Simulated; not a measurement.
Input (CCSD(T)/def2-SVPD):

Input:
```yaml
crystal:
  periodic: [false, false, false]
  atoms:
    - {symbol: Be, position_ang: [-0.16099011, -0.75330412, -0.36115324]}
    - {symbol: Cl, position_ang: [1.23338061, 0.37934056, -1.10525381]}
    - {symbol: Cl, position_ang: [-1.19550058, -0.20209253, 1.19023104]}
basis:
  gaussian:
    orbitals: def2-SVPD
total_charge: -1
magnetization: {spin_polarized: true, initial_magnetization: 1}
correlation: {method: ccsd_t, electrons: outside_noble_gas}
output: {forces: true}
```

End of the output:

```
cycle   1  -9.43338140 eV  change   -3.6e-4 eV  update   4.9e-4
cycle   2  -9.43344960 eV  change   -6.8e-5 eV  update   3.0e-4
cycle   3  -9.43348627 eV  change   -3.7e-5 eV  update   1.8e-4
cycle   4  -9.43345467 eV  change    3.2e-5 eV  update   4.8e-5
cycle   5  -9.43346097 eV  change   -6.3e-6 eV  update   2.0e-5
cycle   6  -9.43348323 eV  change   -2.2e-5 eV  update   4.5e-6
cycle   7  -9.43348647 eV  change   -3.2e-6 eV  update   1.7e-6
cycle   8  -9.43348508 eV  change    1.4e-6 eV  update   6.3e-7
perturbative correction -0.24112284 eV, -0.0088611009 hartree
the calculation of the forces begins
Total energy: -25411.45182167 eV, -933.8536299458 hartree
Atom 0 at    -0.160990    -0.753304    -0.361153 Å, force    -0.134517    -0.629433    -0.301766 eV/Å
Atom 1 at     1.233381     0.379341    -1.105254 Å, force     0.505066     0.419520    -0.262879 eV/Å
Atom 2 at    -1.195501    -0.202093     1.190231 Å, force    -0.370549     0.209913     0.564646 eV/Å
Dipole moment:     0.104578     0.489342     0.234603 e Å
```
